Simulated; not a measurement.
CH6NO2Ta (`[CH3][Ta](=[NH])([OH])[OH]`). The species carries charge 0 and has multiplicity 1. Ta takes the def2 core potential.

```xyz
11

C    -0.927   -1.011   -0.957
Ta    0.200    0.223    0.423
N     1.185    1.249   -0.626
O     1.266   -0.946    1.492
O    -1.059    1.234    1.441
H    -1.582   -1.697   -0.407
H    -0.261   -1.604   -1.590
H    -1.548   -0.398   -1.617
H     1.764    1.853   -1.184
H     2.211   -1.075    1.550
H    -1.249    2.171    1.474
```

(1) What are the harmonic wavenumbers in cm⁻¹ at PBE0-D4/def2-TZVP (finite differences of forces, unscaled)? (Best estimate.)

(2) Is this a minimum?

(3) Give the ideal-gas thermochemistry at 298.15 K and 1 bar (rigid rotor, harmonic oscillator; point group Cs, symmetry number 1).

## Answers

(1) The program gave: 130, 159, 165, 182, 210, 211, 380, 386, 477, 515, 536, 566, 584, 585, 640, 708, 711, 997, 1198, 1421, 1427, 3026, 3111, 3125, 3693, 3947, 3951.

(2) Yes, all 27 modes are real.

(3) Zero-point energy 197.6 kJ/mol; H(298) − E = 222.9 kJ/mol; entropy 378.0 J/(mol·K), of which translation 177.5, rotation 112.9, vibration 87.7; G(298) − E = 110.2 kJ/mol.

Wall times of runs on this molecule (11 atoms): PBE0-D4/def2-TZVP relaxation, 8.5 s; PBE0-D4/def2-TZVP vibrational analysis, 61 s. They ran on 4 threads of AMD EPYC 9R45. The hosts were shared with other jobs. The program was a development build.
